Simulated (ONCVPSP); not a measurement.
## How hard is this Sc (Z = 21) ONCV potential?

ONCVPSP 4.0.1 input, shortened (lines: element, Z, core and valence counts, functional; n l f; lmax; l rc ep ncon nbas qcut; lloc lpopt rc5 dvloc0; l nproj debl; icmod fcfact rcfact), PBEsol, fully relativistic:

```
  Sc 21.00    5    2  -116133      upf
    1    0    2.00
    2    0    2.00
    2    1    6.00
    3    0    2.00
    3    1    6.00
    3    2    2.00
    4    0    1.00
    2
    0    2.75    0.00    4    7    2.70
    1    2.45    0.08    4    8    2.70
    2    2.30    0.00    3    8    5.60
    4    5    1.60    4.00
    0    2    2.90
    1    2    3.30
    2    2    1.80
    0    0.00    0.00
```

Open shells are filled in proportion to 2j + 1.

For each optimised wave give the share of its norm inside rc, the residual kinetic energy above qcut (Ha) and the cutoffs (Ha) for errors of 10, 1, 0.1 and 0.01 mHa per electron.

```
               wave  norm inside rc  residual KE  10 mHa  1 mHa  0.1 mHa     0.01 mHa
                 4s           0.213      1.6e-05     1.2    2.2      3.0          5.0
      s projector 2           0.151      1.4e-01     7.0   15.5     19.6         22.1
p projector 1 j=3/2           0.140      6.1e-03     1.1   27.1     34.3         47.5
p projector 2 j=3/2           0.123      1.4e-01    39.0   46.7     62.3         97.9
p projector 1 j=1/2           0.142      5.4e-03     1.1   26.2     34.1         47.0
p projector 2 j=1/2           0.123      1.3e-01    38.4   46.5     61.0         95.9
           3d j=5/2           0.604      6.1e-05    10.7   13.1     15.2         66.0
d projector 2 j=5/2           0.263      2.0e-03    13.6   18.7     62.0  not reached
           3d j=3/2           0.607      6.1e-05    10.7   13.1     15.2         64.6
d projector 2 j=3/2           0.264      2.0e-03    13.6   18.8     62.0  not reached
```

The occupied waves need 13 Ha and 15 Ha for 1 and 0.1 mHa. The cutoffs count occupied waves only; projector 2 of the p channel, the hardest unoccupied one, needs 47 Ha at the loose tolerance. Note: no bound ghost flagged; GHOST(+) flagged for s at 80.6 eV. 1 of 4 tests not solved or not reliable.

Cost: the ONCVPSP run behind this took 9.3 s of wall time on one thread (processor not recorded).
